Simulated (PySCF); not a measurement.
Unrelated species, one level of theory. Computed, not measured: PySCF, TDDFT PBE0/def2-SVPD, vertical, gas phase, core orbitals frozen in the response. Geometries: GFN2-xTB; one conformer of each isolated species. Triplets are in the Tamm–Dancoff approximation. Ions are computed without counter-ions or solvent.

Question: Rank by computed lowest singlet excitation energy, lowest first.
A. `C1C[NH2+]CC1` ([C4H10N]+)
B. `C=CP` (C2H5P)
C. `SC[n+]1ccoc1` ([C4H6NOS]+)
D. `N#Cc1ccnc(N)c1` (C6H5N3)
E. `C#CCC(=O)O[SiH2]C=C` (C6H8O2Si)
F. `FC(C#CC#CC#N)=C(F)F` (C7F3N)

Answer: F (3.26 eV), C (4.03 eV), D (4.18 eV), E (5.63 eV), B (5.92 eV), A (8.41 eV).

| SMILES | S1 (eV) | gap (eV) | LUMO (eV) | α (au) | first f ≥ 0.01 (nm) | S1 mainly |
| --- | --- | --- | --- | --- | --- | --- |
| N#CC#CC#CC(F)=C(F)F | 3.26 | 4.69 | -3.03 | 120.2 | 327 | H→L+1 (97%) |
| SC[n+]1ccoc1 | 4.03 | 5.17 | -6.51 | 69.3 | 207 | H→L (98%) |
| N#Cc1ccnc(N)c1 | 4.18 | 4.99 | -1.90 | 90.3 | 297 | H→L (95%) |
| C#CCC(=O)O[SiH2]C=C | 5.63 | 7.15 | -0.71 | 99.6 | 220 | H→L+1 (64%) |
| C=CP | 5.92 | 6.77 | -0.21 | 52.0 | 209 | H→L (90%) |
| C1CC[NH2+]C1 | 8.41 | 9.57 | -4.56 | 48.2 | 136 | H→L (98%) |

H and L stand for HOMO and LUMO.

Mean S1 by what the SMILES shows (count): a double or triple bond but no aromatic ring 4.94 eV (3); an aromatic ring 4.10 eV (2).

- `N#CC#CC#CC(F)=C(F)F`: Löwdin shares by element: HOMO carbon 54% or more (atoms not listed hold the other 46%); LUMO carbon 55% or more (atoms not listed hold the other 45%).
- `SC[n+]1ccoc1`: Löwdin shares by element: HOMO sulfur 78%, carbon 9% or more, hydrogen 6% or more; LUMO carbon 41% or more, nitrogen 21%, oxygen 20% (atoms not listed hold the other 18%).
- `N#Cc1ccnc(N)c1`: Löwdin shares by element: HOMO carbon 42% or more, nitrogen 28% or more (atoms not listed hold the other 30%); LUMO carbon 34% or more, nitrogen 28% or more (atoms not listed hold the other 38%).
- `C#CCC(=O)O[SiH2]C=C`: Löwdin shares by element: HOMO carbon 59% or more, oxygen 25% or more (atoms not listed hold the other 16%); LUMO carbon 64% or more, silicon 11%, hydrogen 5% or more (atoms not listed hold the other 19%).
- `C=CP`: Löwdin shares by element: HOMO phosphorus 45%, carbon 39%, hydrogen 7% or more; LUMO carbon 66%, phosphorus 12%, hydrogen 6% or more (atoms not listed hold the other 16%).
- `C1CC[NH2+]C1`: Löwdin shares by element: HOMO carbon 43% or more, hydrogen 22% or more (atoms not listed hold the other 35%); LUMO hydrogen 36% or more, nitrogen 16%, carbon 10% or more (atoms not listed hold the other 38%).

Cost: 6 timed runs behind this (TDDFT PBE0/def2-SVPD; inputs of 8 to 17 atoms) took 2.7 s to 2 min of wall time each (median 42 s), on one thread of Arm Neoverse V2 (where recorded). Some hosts were shared with other jobs.
